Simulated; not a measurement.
The input (input.yaml):

```yaml
crystal:
  periodic: [false, false, false]
  atoms:
    - { symbol: H, position_ang: [-0.0111, -0.239, 0.1251] }
    - { symbol: O, position_ang: [0.5723, 0.2929, -0.8659] }
    - { symbol: Si, position_ang: [0.5253, 1.8729, -1.1094] }
    - { symbol: Ge, position_ang: [-0.5587, -1.844, 1.1667] }
    - { symbol: H, position_ang: [1.1206, 2.6215, 0.0041] }
    - { symbol: H, position_ang: [-0.8427, 2.3589, -1.3175] }
    - { symbol: H, position_ang: [1.333, 1.9707, -2.3283] }
    - { symbol: H, position_ang: [-0.3496, -1.7944, 2.6735] }
    - { symbol: H, position_ang: [-2.0239, -2.2038, 0.9789] }
    - { symbol: H, position_ang: [0.2348, -3.0358, 0.6726] }
magnetization:
  spin_polarized: true
  initial_magnetization: 1
basis:
  gaussian: { orbitals: def2-SVP }
hamiltonian:
  xc: pbe
relax:
  f_tol: 0.15
  max_steps: 25
  restrain:
    - { distance: [0, 3], at: 2.81, k: 30.0 }
    - { distance: [1, 0], at: 0.97, k: 30.0 }
output:
  orbitals: {}
```

Launched with:

```bash
$ dft run input.yaml --threads 4 --pin off --max-ram 5120MiB --backend cpu --events-out ev --progress --plain --runs-dir out
```

Hardware: 4 threads of Arm Neoverse N1, on a shared host.

Question: Roughly how long does this run take, and how much memory?

Answer: 16 s, with a peak of 0.17 GiB, for 6 ionic steps.
